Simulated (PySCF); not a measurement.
PySCF input:

```python
from pyscf import gto, scf, dft

mol = gto.M(
    atom='''
    F     0.31620451    1.95607408    0.26513767
    C    -0.10717338    0.71087408    0.09284833
    C     0.41813544   -0.49801329   -0.05962804
    F     1.57550827   -1.09698512   -0.12100724
    O    -0.74651601   -1.22183743   -0.17428597
    C    -1.46520109    0.07388495   -0.01331537
    H    -2.07808377    0.04200154    0.88521221
    H    -2.04976905    0.28042282   -0.90752785
    ''',
    basis='def2-tzvpd',
    charge=0,
    spin=0,
    verbose=4,
)

mf = dft.RKS(mol, xc='m062x').density_fit(auxbasis='def2-universal-jkfit')
mf.grids.level = 4
mf.conv_tol = 1e-9
mf.max_cycle = 100
mf.max_memory = 1500
mf.kernel()
if not mf.converged:
    mf = mf.newton()
    mf.kernel(mf.make_rdm1())
mf.analyze()
```

Problem. What final total energy does it print?

Solution. -390.35706 Eh (M06-2X/def2-TZVPD).
